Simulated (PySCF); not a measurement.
Cl2F4In2, singlet, at a GFN2-xTB geometry (such geometries of metal compounds can be far from the true shape) (all electrons, no relativity); M06/STO-3G (PySCF).

PySCF was given this input:
```python
from pyscf import gto, scf, dft

mol = gto.M(
    atom='''
In    1.72103688   -0.00315518    0.00797254
In   -1.72103688    0.00315518   -0.00797254
Cl    0.00318646    1.75097383    0.00509527
F     2.69797224   -0.55097889    1.60819472
F     2.71475772    0.54105573   -1.58312077
Cl   -0.00318646   -1.75097383   -0.00509527
F    -2.71278729    0.54171008    1.58627158
F    -2.69994268   -0.53178692   -1.61134553
''',
    basis='sto-3g',
    verbose=4,
)

mf = dft.RKS(mol)
mf.xc = 'm06'
mf.small_rho_cutoff = 0
mf.kernel()
mf.analyze()
```

### Question
Predict the main parts of the log of this PySCF run.

### Answer

```
PySCF version 2.14.0

[INPUT] verbose = 4
[INPUT] num. atoms = 8
[INPUT] num. electrons = 168
[INPUT] charge = 0
[INPUT] spin (= nelec alpha-beta = 2S) = 0
[INPUT] symmetry False subgroup None
[INPUT] Mole.unit = angstrom
[INPUT] Symbol           X                Y                Z      unit          X                Y                Z       unit  Magmom
[...]
nuclear repulsion = 2039.89536498967
number of shells = 44
number of NR pGTOs = 276
number of NR cGTOs = 92
basis = sto-3g
ecp = {}

******** <class 'pyscf.dft.rks.RKS'> ********
method = RKS
initial guess = minao
damping factor = 0
level_shift factor = 0
DIIS = <class 'pyscf.scf.diis.CDIIS'>
diis_start_cycle = 1
diis_space = 8
diis_damp = 0
SCF conv_tol = 1e-09
SCF conv_tol_grad = None
SCF max_cycles = 50
direct_scf = True
direct_scf_tol = 1e-13
XC library pyscf.dft.libxc version 7.1.2
    S. Lehtola, C. Steigemann, M. J. T. Oliveira, and M. A. L. Marques,  SoftwareX 7, 1–5 (2018)
XC functionals = m06
    Y. Zhao and D. G. Truhlar,  Theor. Chem. Acc. 120, 215 (2008)
    Y. Zhao and D. G. Truhlar,  Theor. Chem. Acc. 120, 215 (2008)
radial grids:
    Treutler-Ahlrichs [JCP 102, 346 (1995); DOI:10.1063/1.469408] (M4) radial grids

becke partition: Becke, JCP 88, 2547 (1988); DOI:10.1063/1.454033
pruning grids: <function nwchem_prune>
grids dens level: 3
symmetrized grids: False
atomic radii adjust function: <function treutler_atomic_radii_adjust>
small_rho_cutoff = 0
Set gradient conv threshold to 3.16228e-05
Initial guess from minao.
tot grids = 138560
init E= -12642.8036201305
[...]
cycle= 1 E= -12673.3234206907  delta_E= -30.5  |g|= 0.545  |ddm|= 3.84
[...]
cycle= 2 E= -12673.0290862702  delta_E= 0.294  |g|= 1.09  |ddm|= 2.97
[...]
cycle= 3 E= -12673.4725576749  delta_E= -0.443  |g|= 0.0302  |ddm|=    2
[...]
cycle= 4 E= -12673.4731212763  delta_E= -0.000564  |g|= 0.0104  |ddm|= 0.109
[...]
cycle= 5 E= -12673.4731869635  delta_E= -6.57e-05  |g|= 0.00148  |ddm|= 0.0299
[...]
cycle= 6 E= -12673.4731884607  delta_E= -1.5e-06  |g|= 0.0001  |ddm|= 0.00504
[...]
cycle= 7 E= -12673.4731884669  delta_E= -6.22e-09  |g|= 8.9e-05  |ddm|= 0.000527
[...]
cycle= 8 E= -12673.4731884705  delta_E= -3.57e-09  |g|= 1.69e-05  |ddm|= 0.0002
[...]
cycle= 9 E= -12673.4731884706  delta_E= -1.6e-10  |g|= 2.56e-06  |ddm|= 4.8e-05
[...]
Extra cycle  E= -12673.4731884705  delta_E= 1e-10  |g|= 3.47e-06  |ddm|= 1.25e-05
converged SCF energy = -12673.4731884705
**** SCF Summaries ****
Total Energy =                      -12673.473188470519744
Nuclear Repulsion Energy =            2039.895364989666177
One-electron Energy =               -21629.795187454164989
Two-electron Energy =                 6916.426633993979522
Two-electron Coulomb Energy =         7328.474762936583829
DFT Exchange-Correlation Energy =     -412.048128942604706
HOMO-LUMO gap [eV] =                     6.384649449846835
**** MO energy ****
[...]
 ** Mulliken pop on meta-lowdin orthogonal AOs  **
 ** Mulliken pop  **
 ** Mulliken atomic charges  **
charge of    0In =      0.61363
charge of    1In =      0.61362
charge of    2Cl =     -0.23081
charge of    3F =     -0.19141
charge of    4F =     -0.19141
charge of    5Cl =     -0.23081
charge of    6F =     -0.19141
charge of    7F =     -0.19141
Dipole moment(X, Y, Z, Debye):  0.00002,  0.00006,  0.00001
```
